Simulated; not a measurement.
Results of a calculation; reference values are marked as such.
Task: Coherent X-ray form factor from a spherical all-electron density. Code: a radial shooting solver on a logarithmic mesh with Libxc functionals. Model: Dirac Kohn-Sham, BP86, spin-unpolarised, spherical densities, finite nucleus; Fermi nuclear charge, rms radius of each element as measured or else 0.836 A^(1/3) + 0.57 fm.

sin(theta)/lambda (1/angstrom),f0 (electrons)
0.05,87.888
0.1,84.892
0.15,80.771
0.2,76.267
0.25,71.863
0.3,67.785
0.4,60.738
0.5,54.842
0.6,49.727
0.8,41.325
1,34.932
1.25,28.775
1.5,23.913
2,17.444

The species is in the configuration that NIST lists as its ground one. Which atom or ion scatters so?

Result: The protactinium ion Pa2+, [Rn] 5f2 6d1. Extrapolating in s^2 from the first two rows gives f0(0) = 88.9, near the electron count 89; among species with that count, the fall with angle is slower the higher Z, and the table is that of Z = 91; from so few rows the species is fixed only to a neighbour or two.

Cost: the calculation behind this needed 0.17 s of wall time on one thread (processor not recorded).
